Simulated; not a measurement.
Consider the ligand exchange at a B–C bond: `BCB(C)Cl` + NH₃ → `CB(N)Cl` + `BC`.

Program: an electronic-structure code. Geometries: PBE0-D4/def2-TZVP. ΔE: electronic, gas phase. CCSD(T)/CBS adds triple-zeta CCSD(T) − MP2 to the extrapolated MP2 energy (def2 sets, frozen cores). This one scheme is used for every species. DFT in def2-TZVPP. B3LYP here is the variant with VWN-RPA as its local correlation; programs differ in this. One conformer a species, not always the lowest.

```csv
level,ΔE (kJ/mol)
r2SCAN-D4,-109.2
B3LYP,-118.5
SCS-MP2/def2-QZVPP,-109.4
MP2/CBS(def2),-105.8
```

What does CCSD(T)/CBS give? (An estimate is asked.)

The calculation gave: -106.3 kJ/mol. The listed levels differ from it by -2.9, -12.2, -3.1, 0.5 kJ/mol.

Largest T1 diagnostic among the species: 0.011.

In def2-TZVPP, CCSD(T) changes the Hartree–Fock value by +16.3 kJ/mol (the triples alone add +2.5 kJ/mol) and MP2 changes it by +16.7 kJ/mol. The D4 term adds +5.8 kJ/mol with B3LYP and +3.4 kJ/mol with PBE0; it sums over pairs of atoms, weighted by their polarisabilities, and B3LYP, whose exchange is more repulsive, gets the larger term.

CCSD(T)/CBS has its own doubt, a few kJ/mol and more with outer-core shells, so smaller differences from it don't rank the levels.

Wall times of runs on species here (4 to 12 atoms): PBE0-D4/def2-TZVPP single point (4 runs), 0.46 to 3.1 s each on 2 to 4 threads; PBE0-D4/def2-TZVP vibrational analysis (3 runs), 7.5 to 91 s each on 2 threads. They ran on AMD EPYC 7R13 or Arm Neoverse V1 (where recorded). Some hosts were shared, so the times are rough. The program was a development build.
